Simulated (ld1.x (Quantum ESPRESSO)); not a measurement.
Cd (Z = 48): PAW pseudisation with PBE, fully relativistic reference atom.

| Quantity | Value |
| --- | --- |
| Element | cadmium (Cd) |
| Generator | ld1.x (Quantum ESPRESSO) 7.5 |
| Type | PAW |
| Functional | PBE |
| Relativity | fully relativistic |
| Frozen core | [Ar] 3d10 4s2 |
| Valence charge | 18 |
| Reference configuration | 4p6 4d10 5s2 5p0 |
| Partial waves | 5s (bound): rcut 1.70, rcutus 2.00 bohr; 5s channel at 3.9 Ry: rcut 1.70, rcutus 2.00 bohr; 4p (bound): rcut 1.50, rcutus 1.60 bohr; 5p (bound, empty): rcut 1.50, rcutus 1.60 bohr; 4d (bound): rcut 1.30, rcutus 1.70 bohr; 4d channel at 0.4 Ry: rcut 1.30, rcutus 1.70 bohr |
| Local potential | all-electron potential smoothed inside 1.20 bohr (lloc = -1) |
| Core correction | a·sin(br)/r model core, default radius (ld1.x builds one for every PAW set, though the input has nlcc=.false.) |
| Augmentation charge | PSQ, inside the norm-conserving radii |

Open shells are filled in proportion to 2j + 1 (rel_dist='average').

All-electron outer shells of the reference configuration (PBE, scalar-relativistic, ld1.x):

```
shell  level (eV)  outermost node (bohr)  outermost maximum (bohr)
   3d     -393.64                      –                      0.27
   4s     -105.92                   0.43                      0.79
   4p      -66.97                   0.43                      0.84
   4d      -11.73                   0.42                      0.98
   5s       -5.66                   1.07                      2.35
   5p       -1.18                   1.20                      3.33
```

Question: Does the generator finish with these settings?

Answer: No. ld1.x (Quantum ESPRESSO) 7.5 stopped with "find_q: problem finding q": no Bessel wave vectors were found for the pseudised augmentation function at its matching radius.

The run behind this lasted 0.68 s of wall time on one thread (processor not recorded).
